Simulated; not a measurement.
Results of a calculation; reference values are marked as such.
Dispersion coefficients C6 (hartree bohr^6) between ground-configuration atoms and ions, from the Casimir-Polder integral (3/pi) of alpha_A(iw) alpha_B(iw). Level of theory: scalar-relativistic Kohn-Sham, LDA (Slater exchange, Perdew-Wang correlation), spin-polarised, spherical densities, finite nucleus; open shells are filled with parallel spins first; Fermi nuclear charge, rms radius of each element as measured or else 0.836 A^(1/3) + 0.57 fm (a radial shooting solver on a logarithmic mesh with Libxc functionals). Response by self-consistent Sternheimer equations with the Hartree and adiabatic LDA kernel, the relativistic mass of each level held fixed and spin-orbit coupling left out. For heavy and open-shell atoms this level of theory can miss by tens of per cent.

C6       Sc    Sc+   Sc2+   Sc3+   Sc4+   Sc5+   Sc6+
Sc     1398
Sc+   690.9  344.9
Sc2+  105.7  56.92  14.87
Sc3+  53.21  29.61  9.025  5.731
Sc4+  42.68  23.78  7.298  4.648  3.770
Sc5+  35.17  19.59  5.997  3.818  3.098  2.545
Sc6+  29.75  16.53  5.001  3.172  2.573  2.115  1.758

Static polarisabilities (bohr^3): Sc ([Ar] 3d1 4s2) 114.7, Sc+ ([Ar] 3d1 4s1) 52.78, Sc2+ ([Ar] 3d1) 5.035, Sc3+ ([Ar]) 2.163, Sc4+ ([Ne] 3s2 3p5) 1.729, Sc5+ ([Ne] 3s2 3p4) 1.429, Sc6+ ([Ne] 3s2 3p3) 1.219. The combination rule 2 Ca Cb / ((alpha_b/alpha_a) Ca + (alpha_a/alpha_b) Cb) gives 3.819 for Sc5+-Sc3+, against 3.818 from the integral.

Timing: 7 timed runs behind this took 0.37 to 0.64 s of wall time each (median 0.43 s), on one thread (processor not recorded).
